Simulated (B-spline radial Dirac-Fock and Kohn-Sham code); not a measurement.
## Cross section and asymmetry of the 6p1/2 subshell of Og

System: neutral oganesson, 1s2 2s2 2p6 3s2 3p6 3d10 4s2 4p6 4d10 4f14 5s2 5p6 5d10 5f14 6s2 6p6 6d10 7s2 7p6 (predicted ground configuration). The computed 6p1/2 threshold is 185.9 eV; without correlation, outer thresholds are uncertain by 1 to 2 eV.

Input file task.json (cfg lists n, l and occupation; rrms is the nuclear radius in fm):

```json
{"items": [{
  "Z": 118,
  "q": 0,
  "cfg": [[1, 0, 2], [2, 0, 2], [2, 1, 6], [3, 0, 2], [3, 1, 6], [3, 2, 10], [4, 0, 2], [4, 1, 6], [4, 2, 10], [4, 3, 14], [5, 0, 2], [5, 1, 6], [5, 2, 10], [5, 3, 14], [6, 0, 2], [6, 1, 6], [6, 2, 10], [7, 0, 2], [7, 1, 6]],
  "A": 295,
  "rrms": 6.1352,
  "do": ["binding", "quiet", "photo", "scan"],
  "hv": [21.22, 40.81, 60, 80, 100, 150, 200, 300, 400, 600, 800, 1000, 1253.6, 1486.9, 2000, 2984.4, 4000, 5414.7, 6000, 8047.8, 9251.7, 12000, 15000, 17479.3, 22162.9, 30000, 40000, 59318.2, 80000, 100000, 150000, 200000]
}]}
```

Run with: `python xray_run.py task.json out`

Model: the independent-particle Dirac-Slater model, thresholds from Dirac-Fock. Program: a radial atomic solver. Interchannel coupling and autoionising resonances are not included, so magnitudes near threshold are approximate.

Problem. How do σ and β run from threshold to 400 eV kinetic energy?

Solution. The cross section shows no minimum in this range. Its largest value, 1.05 Mb, lies 4 eV above threshold. β ranges from 0.67 (at 1.5 eV) to 1.91.

```
kinetic energy (eV)  σ (Mb)     β
                1.5   0.998  0.67
                1.9    1.02  0.79
                2.3    1.03  0.92
                2.9    1.04  1.06
                3.7    1.05  1.20
                4.6    1.04  1.33
                5.7    1.02  1.46
                7.2   0.987  1.57
                9.0   0.944  1.67
               11.2   0.892  1.75
               14.0   0.837  1.81
               17.5   0.781  1.86
               21.9   0.724  1.89
               27.4   0.667  1.91
               34.2   0.615  1.91
               42.8   0.557  1.91
               53.5   0.489  1.89
               66.9   0.415  1.86
               83.7   0.341  1.82
              104.7   0.274  1.77
              130.9   0.213  1.71
              163.6   0.159  1.63
              204.6   0.114  1.54
              255.8  0.0795  1.42
              319.9  0.0530  1.28
              400.0  0.0340  1.10
```
